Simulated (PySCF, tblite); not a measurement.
Isomers of C8H8F (doublet state), one GFN2-xTB conformer each. Single-point energies are computed at B3LYP/pcH-1 (PySCF, gas phase, no added dispersion term), electronic only. GFN2-xTB treats the open shell by occupation alone, and not every SCF solution was tested for stability.

| SMILES | GFN2-xTB relative energy (kcal/mol) |
| --- | --- |
| C#CC(=C)[CH][C@H](F)C=C | 53.7 |
| F[C@H]1[CH][C@@H]2[C@@H]3C=C[C@H]1[C@H]23 | 0.0 |
| C#CC(=C)C[C](F)C=C | 47.4 |

Conformers: `[CH:1]#[C:2][C:3](=[CH2:4])[CH:5][C@H:6]([F:7])[CH:8]=[CH2:9]` (doublet state) with C2–C3–C5–C6 3°, C3–C5–C6–F7 -158°, C5–C6–C8–C9 108°; `[F:1][C@H:2]1[CH:3][C@@H:4]2[C@@H:5]3[CH:6]=[CH:7][C@H:8]1[C@H:9]23` (doublet state) with F1–C2–C3–C4 100°, C2–C3–C4–C5 63°, C3–C4–C5–C6 1°, C4–C5–C6–C7 -57°; `[CH:1]#[C:2][C:3](=[CH2:4])[CH2:5][C:6]([F:7])[CH:8]=[CH2:9]` (doublet state) with C2–C3–C5–C6 -77°, C3–C5–C6–F7 -86°, C5–C6–C8–C9 -177°.

Question: What does B3LYP/pcH-1 give for the same structures?

Answer: 
```csv
SMILES,B3LYP/pcH-1 E (Eh),B3LYP/pcH-1 (kcal/mol),GFN2-xTB (kcal/mol),point group
F[C@H]1[CH][C@@H]2[C@@H]3C=C[C@H]1[C@H]23,-409.41234,0.0,0.0,C1
C#CC(=C)C[C](F)C=C,-409.38938,14.4,47.4,C1
C#CC(=C)[CH][C@H](F)C=C,-409.38050,20.0,53.7,C1
```

Both levels put the same isomer lowest; measured from each level's own lowest isomer, the values differ by up to 33.7 kcal/mol (C#CC(=C)[CH][C@H](F)C=C: 53.7 against 20.0). As drawn, the lowest has a three-membered ring, which the highest lacks.

Question: What happens when harmonic zero-point energies from GFN2-xTB frequencies are added?

Answer: 
| SMILES | ZPE (kcal/mol) | electronic (kcal/mol) | with ZPE (kcal/mol) |
| --- | --- | --- | --- |
| F[C@H]1[CH][C@@H]2[C@@H]3C=C[C@H]1[C@H]23 | 83.2 | 0.0 | 0.0 |
| C#CC(=C)C[C](F)C=C | 79.4 | 14.4 | 10.6 |
| C#CC(=C)[CH][C@H](F)C=C | 78.8 | 20.0 | 15.6 |

The zero-point energies span 4.4 kcal/mol. The order is unchanged.

Wall times with 17 atoms in the input: PySCF (3 runs), 1.8 to 1.9 min each. They ran on one thread of Arm Neoverse V1. Each time covers all that its run computed. The hosts were shared, so the times are rough.
